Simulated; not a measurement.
Values are calculated unless marked as measured or tabulated.
At11+, configuration [Xe] 4f14 5d6. Level of theory: non-relativistic Kohn-Sham, LDA (Slater exchange, Perdew-Wang correlation), spin-unpolarised, spherical densities, point nucleus; relativity is left out, which matters for an element this heavy (a radial shooting solver on a logarithmic mesh with Libxc functionals).

Normalised radial functions P(r) = r R(r), r in bohr:

```
   r/bohr * 6p (the largest magnitude, 0.949, reaches the edge; | marks zero)
  0.00189                             *
 0.002183                             *
 0.002521                             *
 0.002911                             *
 0.003362                             *
 0.003883                             *
 0.004485                             *
 0.005179                             |*
 0.005981                             |*
 0.006908                             |*
 0.007978                             |*
 0.009213                             |*
  0.01064                             | *
  0.01229                             | *
  0.01419                             |  *
  0.01639                             |  *
  0.01908                             |   *
  0.02204                             |   *
  0.02545                             |    *
  0.02939                             |    *
  0.03394                             |     *
   0.0392                             |     *
  0.04527                             |    *
  0.05228                             |   *
  0.06038                             |  *
  0.06973                             *
  0.08053                           * |
    0.093                        *    |
   0.1074                      *      |
    0.124                     *       |
   0.1433                      *      |
   0.1654                        *    |
   0.1926                            *|
   0.2224                             |   *
   0.2569                             |       *
   0.2967                             |          *
   0.3426                             |          *
   0.3957                             |      *
    0.457                             *
   0.5278                      *      |
   0.6095               *             |
   0.7039            *                |
   0.8129               *             |
   0.9388                      *      |
    1.084                             |   *
    1.252                             |              *
    1.446                             |                      *
     1.67                             |                          *
    1.944                             |                        *
    2.245                             |                  *
    2.593                             |           *
    2.995                             |     *
    3.459                             |  *
    3.994                             |*
    4.613                             *
    5.327                             *
```

6p (empty): eigenvalue -131.12 eV, 4 radial nodes at r = 0.0718, 0.200, 0.460, 1.03 bohr, <r> = 1.73 bohr, 90 % of the charge inside 2.41 bohr.

Cost: the calculation behind this took 0.14 s of wall time on one thread (processor not recorded).
